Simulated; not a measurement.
Minus the highest occupied eigenvalue as an estimate of the ionisation energy, Pm40+ to Pm59+. The LB94 potential has the -1/r tail that LDA and GGA lack but no energy functional. Method: Dirac Kohn-Sham, LB94 model potential, spin-unpolarised, spherical densities, finite nucleus; open shells fill j = l - 1/2 first; Fermi nuclear charge, rms radius 4.962 fm; computed with a radial shooting solver on a logarithmic mesh with Libxc functionals.

species,configuration,HOMO,-e(HOMO) (eV),<r> (bohr),"IE, NIST (eV)",kind
Pm40+,[Ar] 3d3,3d3/2,2984.3,0.211,2997,theory
Pm41+,[Ar] 3d2,3d3/2,3094.0,0.209,3112,theory
Pm42+,[Ar] 3d1,3d3/2,3205.1,0.207,3219,theory
Pm43+,[Ar],3p3/2,3514.0,0.238,3519,theory
Pm44+,[Ne] 3s2 3p5,3p3/2,3612.6,0.236,3613,theory
Pm45+,[Ne] 3s2 3p4,3p3/2,3712.1,0.235,3718,theory
Pm46+,[Ne] 3s2 3p3,3p3/2,3812.4,0.233,3816,theory
Pm47+,[Ne] 3s2 3p2,3p1/2,4063.7,0.222,4056,theory
Pm48+,[Ne] 3s2 3p1,3p1/2,4169.7,0.221,4166,theory
Pm49+,[Ne] 3s2,3s1/2,4390.4,0.233,4371,theory
Pm50+,[Ne] 3s1,3s1/2,4491.7,0.231,4476,theory
Pm51+,[Ne],2p3/2,10083.4,0.0870,10115,theory
Pm52+,[He] 2s2 2p5,2p3/2,10354.1,0.0863,10378,theory
Pm53+,[He] 2s2 2p4,2p3/2,10627.0,0.0857,10671,theory
Pm54+,[He] 2s2 2p3,2p3/2,10902.0,0.0850,10942,theory
Pm55+,[He] 2s2 2p2,2p1/2,11806.6,0.0784,11819,theory
Pm56+,[He] 2s2 2p1,2p1/2,12104.9,0.0778,12136,theory
Pm57+,[He] 2s2,2s1/2,12544.0,0.0935,12532,theory
Pm58+,[He] 2s1,2s1/2,12789.4,0.0930,12797.3,theory
Pm59+,[He],1s1/2,52154,0.0230,52144.3,theory

Reference values: NIST Atomic Spectra Database (exp. = measured, semi-emp. = semi-empirical, theory = theoretical value adopted there). Spin polarisation and multiplet splitting are left out.

Beside tabulated values, note that spin-unpolarised runs miss the spin-polarisation part of the exchange energy of open shells.

Time and hardware: 20 timed runs behind this took 0.02 to 0.16 s of wall time each (median 0.08 s), on one thread (processor not recorded).
